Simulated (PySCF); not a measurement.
[Ra(CO)2]2+ at several levels of theory

Computed with PySCF 2.14.0 (density fitting, no spin-orbit coupling) at the geometry relaxed with TPSS:

```xyz
5
[Ra(CO)2]2+ (singlet)
Ra    0.0000    0.0000    0.0000
C     0.0000    0.0000    3.1720
O     0.0000    0.0000    4.3011
C     0.0000    0.0000   -3.1720
O     0.0000    0.0000   -4.3011
```

```csv
level,basis,state,HOMO (eV),gap (eV),charge on Ra1 (e),dipole about the centre of mass (D),largest force component (eV/Å)
TPSS,"Ra CRENBL with ECP78, C def2-SVP, O def2-SVP",singlet,-18.22,7.26,1.82,0.00,0.01
wB97X,the same,singlet,-22.32,13.92,1.84,0.00,1.58
TPSS,"Ra CRENBL with ECP78, C def2-TZVP, O def2-TZVP",singlet,-18.22,7.21,1.88,0.00,0.66
TPSS,"Ra cc-pVDZ-X2C, C x2c-SVPall, O x2c-SVPall",singlet,-18.23,7.07,1.73,0.00,0.07
```

Charges are Mulliken's, which hang on the basis. The relaxation used the grid (50, 194), these runs (75, 302) or, all-electron (x2c bases, spin-free X2C Hamiltonian), (99, 590).

Problem. A further run in the first row's basis gives HOMO (eV) -17.95, gap (eV) 6.90, charge on Ra1 (e) 1.79, dipole about the centre of mass (D) 0.00, largest force component (eV/Å) 0.63. Which level was it?
A. M06-L
B. revPBE
C. B3LYP

Solution. B. The others give HOMO -19.45 eV (B3LYP); -18.39 eV (M06-L).

In the first row's basis the gap widens with exact exchange: 6.9 to 7.6 eV for revPBE, TPSS, M06-L (none); 8.7 eV for B3LYP (a fixed share); 13.9 eV for wB97X (rising or full at long range).

No frequency check is given that shows the relaxed geometry to be a minimum.

Cost: 7 timed runs behind this (inputs of 5 atoms) took 2.8 to 40 s of wall time each (median 4.7 s), on 2 threads of Arm Neoverse V1. The hosts were shared with other jobs.
